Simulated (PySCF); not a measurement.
# Atomic charges against the basis set

Species: C₄H₃NO₃.
Structure used (PBE0-D3(BJ)/def2-SVP), in Å, numbered top down from 1:
```xyz
11
C4H3NO3 angstrom
O      2.546   -0.979   -0.753
N      2.026   -0.059   -0.167
O      2.592    0.877    0.360
C      0.598   -0.051   -0.072
C     -0.243    0.837    0.535
C     -1.547    0.320    0.300
C     -1.373   -0.827   -0.426
O     -0.069   -1.054   -0.653
H      0.058    1.731    1.073
H     -2.495    0.742    0.627
H     -2.063   -1.559   -0.837
```

PBE0 throughout (PySCF), one geometry, spherical d and f functions. Geometry: PBE0-D3(BJ)/def2-SVP; no solvent, vibrations or thermal averaging. Atoms taken as equivalent share a column and are averaged. The first 7 of 10 kinds of atom are listed.

Mulliken charges (e):

| basis | functions | O1/O3 | N2 | C4 | C5 | C6 | C7 | O8 |
| --- | --- | --- | --- | --- | --- | --- | --- | --- |
| cc-pVDZ | 127 | -0.254 | +0.167 | +0.281 | -0.007 | -0.044 | +0.125 | -0.132 |
| def2-SVP | 127 | -0.252 | +0.241 | +0.254 | -0.069 | -0.052 | +0.143 | -0.185 |
| aug-cc-pVDZ | 211 | -0.700 | +0.657 | +0.505 | +0.837 | +0.870 | +0.159 | -0.407 |
| def2-TZVP | 266 | -0.313 | +0.453 | +0.162 | -0.192 | -0.127 | -0.006 | -0.147 |
| cc-pVTZ | 282 | -0.274 | +0.357 | +0.134 | -0.155 | -0.162 | -0.002 | -0.076 |
| IGLO-III | 310 | -0.197 | +0.177 | +0.201 | -0.100 | -0.101 | +0.087 | -0.224 |

IAO charges (e):

```tsv
basis	functions	O1/O3	N2	C4	C5	C6	C7	O8
cc-pVDZ	127	-0.377	+0.567	+0.181	-0.178	-0.208	+0.037	-0.196
def2-SVP	127	-0.378	+0.566	+0.181	-0.173	-0.204	+0.041	-0.196
aug-cc-pVDZ	211	-0.392	+0.581	+0.185	-0.175	-0.212	+0.038	-0.200
def2-TZVP	266	-0.392	+0.582	+0.188	-0.176	-0.212	+0.041	-0.203
cc-pVTZ	282	-0.389	+0.581	+0.188	-0.177	-0.213	+0.039	-0.202
IGLO-III	310	-0.392	+0.580	+0.188	-0.176	-0.213	+0.039	-0.203
```

Hirshfeld charges (e):

| basis | functions | O1/O3 | N2 | C4 | C5 | C6 | C7 | O8 |
| --- | --- | --- | --- | --- | --- | --- | --- | --- |
| cc-pVDZ | 127 | -0.197 | +0.237 | +0.068 | -0.059 | -0.072 | +0.033 | -0.030 |
| def2-SVP | 127 | -0.204 | +0.246 | +0.073 | -0.059 | -0.072 | +0.036 | -0.035 |
| aug-cc-pVDZ | 211 | -0.193 | +0.212 | +0.078 | -0.056 | -0.073 | +0.038 | -0.051 |
| def2-TZVP | 266 | -0.196 | +0.216 | +0.078 | -0.055 | -0.072 | +0.039 | -0.048 |
| cc-pVTZ | 282 | -0.195 | +0.221 | +0.077 | -0.057 | -0.072 | +0.037 | -0.044 |
| IGLO-III | 310 | -0.193 | +0.212 | +0.078 | -0.055 | -0.072 | +0.039 | -0.050 |

ESP-fitted charges (e):

| basis | functions | O1/O3 | N2 | C4 | C5 | C6 | C7 | O8 |
| --- | --- | --- | --- | --- | --- | --- | --- | --- |
| cc-pVDZ | 127 | -0.415 | +0.746 | +0.056 | -0.164 | -0.231 | -0.013 | -0.111 |
| def2-SVP | 127 | -0.435 | +0.783 | +0.070 | -0.154 | -0.242 | +0.021 | -0.141 |
| aug-cc-pVDZ | 211 | -0.412 | +0.681 | +0.159 | -0.188 | -0.231 | -0.029 | -0.141 |
| def2-TZVP | 266 | -0.421 | +0.716 | +0.129 | -0.182 | -0.235 | -0.025 | -0.132 |
| cc-pVTZ | 282 | -0.414 | +0.714 | +0.108 | -0.177 | -0.227 | -0.025 | -0.125 |
| IGLO-III | 310 | -0.412 | +0.686 | +0.149 | -0.186 | -0.226 | -0.032 | -0.138 |

Some averages cover members that differ in this geometry, most widely: O1/O3, Mulliken in IGLO-III -0.217 to -0.177; O1/O3, ESP-fitted in aug-cc-pVDZ -0.429 to -0.394; O1/O3, ESP-fitted in IGLO-III -0.430 to -0.395; O1/O3, ESP-fitted in def2-TZVP -0.438 to -0.404 e.

Task: Which scheme is steadiest as the basis changes?

Result: Largest range over the bases for any column: IAO 0.02 e, Hirshfeld 0.03 e, ESP-fitted 0.10 e, Mulliken 1.03 e. IAO charges move least and Mulliken charges most, counted in e.

Task: How much do the charges still move between the two largest bases, cc-pVTZ and IGLO-III?

Result: At most, over all atoms: Mulliken 0.179 e, IAO 0.002 e, Hirshfeld 0.009 e, ESP-fitted 0.041 e.

Task: What do the same runs give for the total energy, the frontier levels and the dipole moment?

Result: 
```tsv
basis	energy (Eh)	HOMO (eV)	LUMO (eV)	μ (D)
cc-pVDZ	-434.0884	-7.63	-2.23	4.72
def2-SVP	-433.7313	-7.79	-2.38	4.86
aug-cc-pVDZ	-434.1192	-7.80	-2.59	5.05
def2-TZVP	-434.2252	-7.77	-2.52	5.00
cc-pVTZ	-434.2071	-7.73	-2.43	4.88
IGLO-III	-434.2273	-7.79	-2.58	5.03
```

The dipole is fixed by the density alone, so its range of 0.33 D shows that the density itself changes with the basis, not only its division among atoms.

Wall time of the runs with 11 atoms in the input: PBE0/def2-SVP NMR shielding, 11 s; PBE0/cc-pVDZ NMR shielding, 12 s; PBE0/aug-cc-pVDZ NMR shielding, 26 s; PBE0/def2-TZVP NMR shielding, 34 s; PBE0/cc-pVTZ NMR shielding, 39 s; PBE0/IGLO-III NMR shielding, 43 s. They ran on one thread of Arm Neoverse V2. Each time covers all that its run computed. The hosts were shared with other jobs.
